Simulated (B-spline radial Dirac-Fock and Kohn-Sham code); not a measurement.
**Am⁸⁸⁺: scattering cross sections and density moments**

System: Am⁸⁸⁺, configuration 1s2 2s2 2p3.

Model: Dirac-Fock densities. Program: an atomic code on a B-spline grid.

* Sum of ⟨r⟩: 0.2771 bohr
* Sum of ⟨r²⟩: 0.01595 bohr²
* Sum of ⟨1/r⟩: 410.60 per bohr
* Langevin diamagnetic susceptibility: -0.0126 × 10⁻⁶ cm³/mol
* Lamb shielding (α²/3)Σ⟨1/r⟩: 7288 ppm

Coherent scattering is the Thomson cross section weighted by f₀², without anomalous dispersion; incoherent scattering is Klein-Nishina weighted by S. The Lamb formula is the non-relativistic shielding expression. Electron correlation is left out. A dash stands where the photon energy is too low for the approximation behind that column; near and below the binding energies the other columns are rough too.

```tsv
hν (keV)	coherent (b)	incoherent (b)	incoherent per electron (b)
5	32.51	–	–
10	32.24	–	–
17.4793	31.54	–	–
20	31.23	–	–
100	15.22	–	–
200	6.414	1.705	0.244
500	1.642	1.663	0.238
1000	0.4875	1.355	0.194
```

Incoherent scattering overtakes coherent scattering between 200 and 500 keV.

Values without a named source are computed, but for edge energies of neutral atoms, which are taken from tables.
